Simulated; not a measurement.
Method: PBE-D3(BJ)/def2-TZVP // B3LYP-D3(BJ)/def2-SVP run with an electronic-structure code. Isolated molecules, 0 K electronic values unless said otherwise. One relaxed conformer stands for a flexible species; it need not be the lowest.

Reference species (SMILES): `[OH][Ge]([OH])([OH])[CH2]C(F)(F)F` (neutral, multiplicity 1).

The HOMO is -7.30 eV. The LUMO comes out as -0.96 eV. The vertical ionisation energy (Delta-SCF) comes out as 10.35 eV and the HOMO–LUMO gap comes out as 6.34 eV.

After one change: the HOMO rises by 0.42 eV; the LUMO rises by 0.24 eV; the vertical ionisation energy (Delta-SCF) drops by 0.42 eV; the HOMO–LUMO gap falls by 0.18 eV.

### Question
Which change was made? The new species is one of these.
A. `C[C](C)(C)[Ge]([OH])([OH])[OH]`
B. `[CH3][Ge]([OH])([OH])[OH]`
C. `C=[CH][Ge]([OH])([OH])[OH]`
D. `[OH][Ge]([OH])([OH])[C](F)(F)F`

### Answer
B, `[CH3][Ge]([OH])([OH])[OH]`
